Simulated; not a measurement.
Consider the ligand exchange at the Si–N bond: `BN(C)[SiH2]C` + `OC(F)(F)F` → `C[SiH2]OC(F)(F)F` + `BNC`.

Gas-phase electronic energies from the program, PBE0-D4/def2-TZVP geometries. CCSD(T)/CBS adds triple-zeta CCSD(T) − MP2 to the extrapolated MP2 energy (def2 sets, frozen cores). Functionals use def2-TZVPP. One conformer a species, not always the lowest.

`BN(C)[SiH2]C`:

Cartesian coordinates in Å:
```
B 0.364 -1.252 -1.644
N 0.096 -0.767 -0.364
C 0.752 -1.321 0.814
Si -1.038 0.543 -0.079
C -0.171 2.063 0.568
H 1.151 -2.148 -1.783
H -0.195 -0.765 -2.585
H 1.372 -0.572 1.316
H 1.393 -2.154 0.523
H 0.017 -1.685 1.539
H -1.735 0.830 -1.353
H -2.019 0.076 0.942
H -0.895 2.862 0.748
H 0.565 2.427 -0.153
H 0.342 1.863 1.512
```

`OC(F)(F)F`:

```xyz
6

O    -0.912    0.573    0.174
C     0.145   -0.248    0.089
F     0.293   -0.758   -1.141
F    -0.028   -1.242    0.939
F     1.295    0.372    0.384
H    -0.794    1.303   -0.445
```

`C[SiH2]OC(F)(F)F`:

Z-matrix (Å, degrees):
```
C
Si 1 1.852
H 1 1.092 2 111.0
H 1 1.092 2 110.9 3 -120.8
H 1 1.094 2 109.9 3 119.7
O 2 1.686 1 110.5 3 64.0
H 2 1.479 1 112.2 3 178.4
H 2 1.483 1 111.9 3 -56.5
C 6 1.323 2 127.1 1 -83.0
F 9 1.328 6 110.3 2 161.3
F 9 1.348 6 112.3 2 41.3
F 9 1.339 6 112.2 2 -78.7
```

`BNC`:

Z-matrix (Å, degrees):
```
C
N 1 1.444
H 1 1.090 2 109.0
H 1 1.094 2 111.6 3 119.5
H 1 1.094 2 111.6 3 -119.5
B 2 1.383 1 126.9 3 0.1
H 2 1.008 1 113.9 3 -179.9
H 6 1.197 2 118.8 1 180.0
H 6 1.199 2 118.9 1 -0.0
```

(1) Is it downhill or uphill in electronic energy at CCSD(T)/CBS, and by how much? (Estimate.)

(2) What do these levels give: CAM-B3LYP-D4, BLYP, MP2/def2-SVP, HF/def2-TZVPP, CCSD/def2-TZVPP, CCSD/CBS(def2)? (Estimate.)

Largest T1 diagnostic among the species: 0.012.

Results:

(1) The program gave: Downhill: ΔE = -13.0 kcal/mol.

(2) Computed: CAM-B3LYP-D4 -14.9, BLYP -15.7, MP2/def2-SVP -12.5, HF/def2-TZVPP -16.4, CCSD/def2-TZVPP -13.3, CCSD/CBS(def2) -13.6 kcal/mol.

Leaving LDA and LC-ωPBE aside and taking each functional with its dispersion term where it has one, the values, not all of them listed here, spread over 3.3 kcal/mol, from CAM-B3LYP-D4 to revPBE-D4. LDA lies +0.8 kcal/mol from PBE without D4. The D4 term adds +1.4 kcal/mol with B3LYP and +0.8 kcal/mol with PBE0; it sums over pairs of atoms, weighted by their polarisabilities, and B3LYP, whose exchange is more repulsive, gets the larger term.

B3LYP here is the variant with VWN-RPA as its local correlation; programs differ in this.

Wall-clock times of runs on species here (6 to 15 atoms): revPBE-D4/def2-TZVPP single point (4 runs), 0.75 to 6.5 s each on 2 to 4 threads, plus one NVIDIA H100 GPU for one of the runs; CAM-B3LYP-D4/def2-TZVPP single point (4 runs), 0.9 to 7.5 s each on 2 to 4 threads, plus one NVIDIA H100 GPU for one of the runs; CCSD(T)/def2-SVP single point (4 runs), 0.6 to 7.5 s each on 2 to 4 threads, plus one NVIDIA H100 GPU for one of the runs; PBE0-D4/def2-TZVP vibrational analysis (3 runs), 28 s to 3.4 min each on 2 to 4 threads. The processor was Arm Neoverse V2 (where recorded). Some hosts and some GPUs were shared, so the times are rough. The program was a development build.
